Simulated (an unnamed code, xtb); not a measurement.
## Relaxing a trial structure of CH2ClF2Si

The starting geometry of this gas-phase doublet has its atoms placed at random.

```xyz
7

C     1.2897   -0.5829   -1.5520
Cl    0.1194    2.1166   -0.5467
F     1.2309   -0.4071    0.5878
F    -0.9974   -0.0980    2.0707
Si   -0.5489   -0.2611    0.4153
H     1.6455   -0.7975   -0.1220
H    -0.5900   -1.7180    0.8323
```

Task: One run relaxed it with r2SCAN-D4/def2-SVP. What is a likely outcome?

Result: It ends as `F[SiH](F)[CH]Cl`. Distances that change by over a tenth: F3–Si5 (1.79 → 1.61 Å). Contacts that open: F3–H6 (0.91 → 3.05 Å). Contacts that close: C1–Cl2 (3.11 → 1.72 Å), C1–Si5 (2.71 → 1.84 Å), C1–H6 (1.49 → 1.10 Å).

The energy falls by 9.98 eV over 24 steps:

| step | E − E(last) (eV) |
| --- | --- |
| 1 | 9.976 |
| 4 | 6.586 |
| 6 | 5.486 |
| 9 | 1.962 |
| 11 | 0.524 |
| 14 | 0.027 |
| 16 | 0.011 |
| 19 | 0.004 |
| 21 | 0.000 |
| 24 | 0.000 |

Final geometry (Å):

```yaml
atoms:
  - { symbol: C, position_ang: [0.8397, 0.2711, -0.5358] }
  - { symbol: Cl, position_ang: [-0.1408, 1.1261, -1.6555] }
  - { symbol: F, position_ang: [1.1723, -1.5626, 1.5311] }
  - { symbol: F, position_ang: [-0.6017, 0.2957, 1.9195] }
  - { symbol: Si, position_ang: [0.0243, -0.6907, 0.8041] }
  - { symbol: H, position_ang: [1.9171, 0.3815, -0.7029] }
  - { symbol: H, position_ang: [-1.0617, -1.5693, 0.3250] }
```

From the same start GFN2-xTB reaches the same bonding as this run.

From so rough a start the end depends on the optimiser's path, so another program may land elsewhere. No frequencies were run, so the end isn't proven a minimum. Open shells are spin-unrestricted. Run with the unnamed code, 120 s on 2 threads of Intel(R) Xeon(R) 6975P-C (Granite Rapids), with other jobs on the host.
